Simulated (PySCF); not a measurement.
Al(OH)3(NH3) (AlH₆NO₃), SMILES N.[OH][Al]([OH])[OH] (of its parts, which are bonded in the computed structure), neutral, multiplicity 1. Atoms are numbered in the order given.

```xyz
11

Al     0.0000     0.0000     0.2489
O      0.8807     1.4867     0.5073
H      1.6120     1.4851     1.1432
O      0.8472    -1.5060     0.5073
H      0.4802    -2.1386     1.1432
O     -1.7279     0.0193     0.5073
H     -2.0922     0.6535     1.1432
N      0.0000     0.0000    -1.7792
H     -0.9675     0.0189    -2.1286
H      0.4674    -0.8473    -2.1286
H      0.5001     0.8284    -2.1286
```

The structure is a stationary point at PBE-D3(BJ)/def2-SVP. One conformer was computed; it need not be the lowest.

The numbers are results of CAM-B3LYP/def2-TZVP run with PySCF, not measurements.

### Question
Estimate the frontier levels, gap, dipole moment and polarisability. (The exact figures need the calculation; the answer reports its results.)

### Answer

```
Item                                                                                                            Result
---------------------------------------------------------------------------------------------  -----------------------
highest occupied level                                                                                        -9.25 eV
lowest empty level                                                                                             0.82 eV
orbital gap                                                                                                   10.07 eV
dipole moment                                                                                                   2.70 D
quadrupole, principal values (traceless, Buckingham form, about the centre of nuclear charge)  -8.47, -8.47, 16.93 D·Å
mean static polarisability                                                                        42.3 bohr³ (6.27 Å³)
polarisability, principal values                                                                42.2, 42.2, 42.6 bohr³
```
